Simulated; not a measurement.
`BC[SiH2]S[SiH3]` + H₂S → `[SiH3]S[SiH2]S` + `BC`  (ligand exchange at the Si–C bond)

Isolated molecules relaxed with PBE0-D4/def2-TZVP; ΔE leaves out vibrations. CBS: MP2 limit from def2 TZ/QZ plus the TZ coupled-cluster correction, frozen cores. This one scheme is used for every species. DFT in def2-TZVPP. B3LYP here is the variant with VWN-RPA as its local correlation; programs differ in this. Each species was taken in one conformer, which may not be the lowest.

```json
{"level": "r2SCAN-D4", "ΔE (kJ/mol)": "-44.0"}
{"level": "ωB97X-V", "ΔE (kJ/mol)": "-43.4"}
{"level": "ωB97M-V", "ΔE (kJ/mol)": "-40.6"}
{"level": "PBE", "ΔE (kJ/mol)": "-46.7"}
{"level": "B3LYP", "ΔE (kJ/mol)": "-52.6"}
{"level": "MP2/def2-QZVPP", "ΔE (kJ/mol)": "-42.7"}
{"level": "SCS-MP2/def2-QZVPP", "ΔE (kJ/mol)": "-45.2"}
{"level": "HF/CBS(def2)", "ΔE (kJ/mol)": "-58.9"}
```

(1) What does CCSD(T)/CBS give? (Best estimate.)

Largest T1 diagnostic among the species: 0.012.

## Answers

(1) The calculation gave: -42.4 kJ/mol. The listed levels differ from it by -1.6, -1.0, 1.8, -4.3, -10.2, -0.3, -2.8, -16.5 kJ/mol.

The D4 term adds +7.5 kJ/mol with B3LYP and +4.2 kJ/mol with PBE0; it sums over pairs of atoms, weighted by their polarisabilities, and B3LYP, whose exchange is more repulsive, gets the larger term. In def2-TZVPP, CCSD(T) changes the Hartree–Fock value by +20.2 kJ/mol (the triples alone add +2.2 kJ/mol) and MP2 changes it by +18.4 kJ/mol.

CCSD(T)/CBS has its own doubt, a few kJ/mol and more with outer-core shells, so smaller differences from it don't rank the levels.

Wall times of runs on species here (3 to 14 atoms): PBE0-D4/def2-TZVPP single point (4 runs), 0.25 to 6 s each on 2 to 4 threads; wB97X-V/def2-TZVPP single point (4 runs), 0.45 to 14 s each on 2 to 4 threads; PBE0-D4/def2-TZVP relaxation (4 runs), 0.6 s to 1.8 min each on 2 to 4 threads; MP2/def2-QZVPP single point (2 runs), 17 to 49 s each on 4 threads. They ran on Arm Neoverse V1 or Intel Xeon Platinum 8559C (where recorded). Some hosts were shared, so the times are rough. The program was a development build.
